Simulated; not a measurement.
Results of a calculation; reference values are marked as such.
Species: Ts. Configuration: [Rn] 5f14 6d10 7s2 7p5 (a chosen configuration; the ground configuration is not known). Code: a radial shooting solver on a logarithmic mesh with Libxc functionals. Model: Dirac Kohn-Sham, BLYP, spin-unpolarised, spherical densities, finite nucleus; open shells fill j = l - 1/2 first; Fermi nuclear charge, rms radius 6.13 fm (estimated from 0.836 A^(1/3) + 0.57 fm).

Normalised radial functions P(r) = r R(r) (large component), r in bohr:

```
   r/bohr * 6d3/2, o 6d5/2, + 7s1/2 (the largest magnitude, 1.03, reaches the edge; | marks zero, & curves that meet)
0.0009565                             & +
 0.001328                             & +
 0.001829                             & +
 0.002518                             & +
 0.003468                             & +
 0.004776                             & +
 0.006577                             &+
  0.00913                             &
  0.01257                           + |&
  0.01731                          +  |o*
  0.02384                          +  | o*
  0.03284                           + |   o*
  0.04522                             |+    o*
  0.06227                             |   +  &
  0.08645                             |   +&
    0.119                           &o|
   0.1639                    *o +     |
   0.2258                     o*     +|
   0.3109                             |  o  * +
   0.4282                             |  +          &
   0.5944                   +         |   * o
   0.8186            *  o    +        |
    1.127  *o                         |         +
    1.552       o*                    |                     +
    2.138                 o *         |                  +
    2.944                         o*  |         +
    4.087                            &|  +
    5.628                             &
    7.751                             &
    10.67                             &
```

6d3/2: eigenvalue -33.289 eV, 3 radial nodes at r = 0.108, 0.274, 0.630 bohr, <r> = 1.31 bohr, 90 % of the charge inside 1.91 bohr. 6d5/2: eigenvalue -27.055 eV, 3 radial nodes at r = 0.114, 0.288, 0.660 bohr, <r> = 1.40 bohr, 90 % of the charge inside 2.05 bohr. 7s1/2: eigenvalue -23.320 eV, 6 radial nodes at r = 0.00901, 0.0408, 0.107, 0.231, 0.464, 0.966 bohr, <r> = 1.89 bohr, 90 % of the charge inside 2.71 bohr.

Cost: the run behind this needed 0.21 s of wall time on one thread of Arm Neoverse V2. The host was shared with other jobs.
